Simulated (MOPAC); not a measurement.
MOPAC input (PM7):

```
PM7 1SCF GEO-OK AUX(PRECISION=9) THREADS=1
Be2

Be   -0.00000000 1   -0.00000000 1   -1.30998900 1
Be    0.00000000 1    0.00000000 1    1.30998900 1
```

From the output:

```
                                                       MOPAC v23.2.5 Linux

          FINAL HEAT OF FORMATION =        152.29061 KCAL/MOL =     637.18390 KJ/MOL

          COSMO AREA              =         95.09 SQUARE ANGSTROMS
          COSMO VOLUME            =         79.80 CUBIC ANGSTROMS

          IONIZATION POTENTIAL    =          6.627552 EV
          HOMO LUMO ENERGIES (EV) =         -6.628  3.153
          NO. OF FILLED LEVELS    =          2
          MOLECULAR WEIGHT        =         18.0244         POINT GROUP:  D*h

          MOLECULAR DIMENSIONS (Angstroms)

            Atom       Atom       Distance
           Be     2   Be     1     2.61998
           Be     2   Be     1     0.00000
           Be     1   Be     2     0.00000

          SCF CALCULATIONS        =          1

   ATOM   CHEMICAL          X               Y               Z
  NUMBER   SYMBOL      (ANGSTROMS)     (ANGSTROMS)     (ANGSTROMS)

     1      Be         -0.00000000  *  -0.00000000  *  -1.30998900  *
     2      Be          0.00000000  *   0.00000000  *   1.30998900  *

                             CARTESIAN COORDINATES

   1   Be       -0.000000000    -0.000000000    -1.309989000
   2   Be        0.000000000     0.000000000     1.309989000

           Empirical Formula: Be2  =     2 atoms

      MOLECULAR POINT GROUP   :   D*h

                  EIGENVALUES
  -9.15409  -6.62755   3.15289   3.83035   3.83035   4.07823   4.07823   4.72014

              NET ATOMIC CHARGES AND DIPOLE CONTRIBUTIONS

  ATOM NO.   TYPE          CHARGE      No. of ELECS.   s-Pop       p-Pop
    1         Be          -0.000000        2.0000     1.97585     0.02415
    2         Be           0.000000        2.0000     1.97585     0.02415
 DIPOLE           X         Y         Z       TOTAL
 POINT-CHG.     0.000     0.000     0.000     0.000
 HYBRID         0.000     0.000     0.000     0.000
 SUM            0.000     0.000     0.000     0.000

          ATOMIC ORBITAL ELECTRON POPULATIONS

     Atom    s        px        py        pz
    1 Be   1.97585   0.00000   0.00000   0.02415
    2 Be   1.97585   0.00000   0.00000   0.02415

 **********************
 *                    *
 * JOB ENDED NORMALLY *
 *                    *
 **********************

 == MOPAC DONE ==
```

The geometry given is a B3LYP-D3(BJ)/def2-TZVP minimum.
